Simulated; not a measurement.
A set of 12 reactions (ligand exchange), with CCSD(T)/CBS values in kJ/mol:

```tsv
reaction	ΔE
`C[B](F)[SnH3]` + `C[SeH]` → `C[Se]B(C)F` + `[SnH4]`	-82.6
`FC[SiH2]S` + `C[SeH]` → `C[Se][SiH2]S` + `CF`	-90.7
`OCB[SiH3]` + `OB(S)Cl` → `[SiH3]OB(S)Cl` + `BCO`	-102.0
`BC1[SiH2]S1` + `CCN[SiH2]Cl` → `BN(CC)[SiH2]Cl` + `C1[SiH2]S1`	-96.0
`CC[Se]B(O)O` + `O[Si](Cl)(Cl)Cl` → `OB(O)O[Si](Cl)(Cl)Cl` + `CC[SeH]`	-66.3
`O/C=[C](\[AlH2])[SiH3]` + `[OH][GeH]` → `[SiH3][O][GeH]` + `O/C=[CH]\[AlH2]`	-76.5
`C[SiH2]O[SiH2]Cl` + `BNCC` → `BN(CC)[SiH2]Cl` + `C[SiH2]O`	75.6
`[CH3][SnH]([CH3])[AlH2]` + NH₃ → `[NH2][AlH2]` + `[CH3][SnH2][CH3]`	-59.9
`C[Si](O)([AlH2])S` + CH₃OH → `C[O][AlH2]` + `C[SiH](O)S`	-137.3
`[F][Sn]([F])([F])[O][SiH3]` + `N=C(O)[SiH3]` → `N=C([SiH3])O[SiH3]` + `[OH][Sn]([F])([F])[F]`	15.8
`C=C=C[CH2][GeH3]` + `[CH3][Al]([OH])[F]` → `[CH3][Al]([F])[O][GeH3]` + `C=C=CC`	-46.9
`BOC(B)O` + `BNCC` → `BN(B)CC` + `BOCO`	-129.2
```

Gas-phase electronic energies from the program, PBE0-D4/def2-TZVP geometries. CCSD(T)/CBS adds triple-zeta CCSD(T) − MP2 to the extrapolated MP2 energy (def2 sets, frozen cores). This one scheme is used for every species. Double bonds are as drawn, so ΔE can hold a change between cis and trans. DFT in def2-TZVPP. B3LYP here is the variant with VWN-RPA as its local correlation; programs differ in this. Elements past krypton have def2 core potentials. For Ge, Se, Sn outer-core shells are correlated without core-valence functions, which leaves a few kJ/mol of doubt a bond. Scalar relativity is left out up to krypton. Each species was taken in one conformer, which may not be the lowest. Close contacts that the SMILES don't draw, and that count in the energies: O···B 1.68 Å in `BCO`; S···Al 2.50 Å in `C[Si](O)([AlH2])S`; B···O 1.72 Å in `BOC(B)O`.

Question: Give the mean, mean absolute and largest difference (level minus CCSD(T)/CBS, kJ/mol) for: r2SCAN-D4, PBE0-D4, B3LYP-D4, PBE, r2SCAN, PBE0, HF/def2-TZVPP, CCSD(T)/def2-TZVPP, HF/def2-QZVPP, MP2/def2-QZVPP, SCS-MP2/def2-QZVPP, HF/CBS(def2), MP2/CBS(def2), CCSD/CBS(def2). (Estimate.)

Answer: The calculation gave: 
```
             level   mean  mean absolute  largest
         r2SCAN-D4    2.0            5.2     13.6
           PBE0-D4    5.4            6.5     22.9
          B3LYP-D4   -1.0            3.9     -8.4
               PBE    9.3           10.1     27.6
            r2SCAN    2.1            5.2     13.9
              PBE0    5.9            6.3     19.0
     HF/def2-TZVPP  -10.2           18.1    -39.4
CCSD(T)/def2-TZVPP   -1.6            2.5      5.0
     HF/def2-QZVPP  -10.7           18.9    -41.6
    MP2/def2-QZVPP   -3.1            4.2    -13.5
SCS-MP2/def2-QZVPP   -4.7            5.2    -14.6
      HF/CBS(def2)  -10.8           19.0    -41.9
     MP2/CBS(def2)   -2.3            4.4    -12.2
    CCSD/CBS(def2)   -1.0            3.1     -6.9
```

The largest T1 diagnostic in the set is 0.016, for `[OH][GeH]` (customary mark 0.02).

CCSD(T)/CBS is a level of theory with its own doubt, and the functionals carry their triple-zeta basis error, so these figures describe this set and don't rank the functionals.

Wall times of runs on species here (4 to 15 atoms): PBE0-D4/def2-TZVPP single point (45 runs), 0.46 to 7.5 s each on 2 to 8 threads, plus one NVIDIA H100 GPU for 4 of the runs; B3LYP-D4/def2-TZVPP single point (45 runs), 0.8 to 12 s each on 2 to 8 threads, plus one NVIDIA H100 GPU for 4 of the runs; CCSD(T)/def2-QZVPP single point (7 runs), 2 to 87 s each on 2 threads, plus one NVIDIA H100 GPU for 3 of the runs; MP2/def2-QZVPP single point (38 runs), 4.2 to 51 s each on 2 to 8 threads, plus one NVIDIA H100 GPU for 4 of the runs; CCSD(T)/def2-TZVPP single point (45 runs), 1.5 s to 8.7 min each on 2 to 8 threads, plus one NVIDIA H100 GPU for 4 of the runs; PBE0-D4/def2-TZVP vibrational analysis (35 runs), 7.5 s to 5.6 min each on 2 to 8 threads. They ran on various AMD EPYC, Arm Neoverse and Intel Xeon processors (where recorded). Some hosts and some GPUs were shared with other jobs. The program was a development build.
